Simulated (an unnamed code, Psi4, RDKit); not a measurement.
Internal rotation in SMILES [GeH3][CH2]c1ccco1 (C₅H₈GeO). Scanned: dihedral Ge1–C2–C3–O7; all other coordinates were relaxed at B3LYP-D3(BJ)/def2-SVP. Points at φ and −φ are mirror images. Heavy atoms are numbered in the order of the SMILES [GeH3][CH2]c1ccco1, hydrogens after them in the order of the atoms that carry them; the mirror image has the same energies with the sign of each dihedral reversed.

RHF/cc-pVTZ // B3LYP-D3(BJ)/def2-SVP (unnamed code); PBE-D3(BJ)/def2-TZVP // B3LYP-D3(BJ)/def2-SVP (Psi4); UFF // B3LYP-D3(BJ)/def2-SVP (RDKit).

Energies in kcal/mol, each method relative to its own lowest point.

| φ / ° | RHF/cc-pVTZ | PBE-D3(BJ)/def2-TZVP | UFF |
|---|---|---|---|
| -165 | 1.1 | 0.9 | 1.4 |
| -135 | 1.3 | 0.8 | 0.6 |
| -105 | 0.9 | 0.4 | 0.0 |
| -75 | 0.0 | 0.0 | 0.2 |
| -45 | 0.3 | 0.5 | 1.0 |
| -15 | 1.7 | 1.6 | 1.9 |
| 15 | 1.7 | 1.6 | 1.9 |
| 45 | 0.3 | 0.5 | 1.0 |
| 75 | 0.0 | 0.0 | 0.2 |
| 105 | 0.9 | 0.4 | 0.0 |
| 135 | 1.3 | 0.8 | 0.6 |
| 165 | 1.1 | 0.9 | 1.4 |
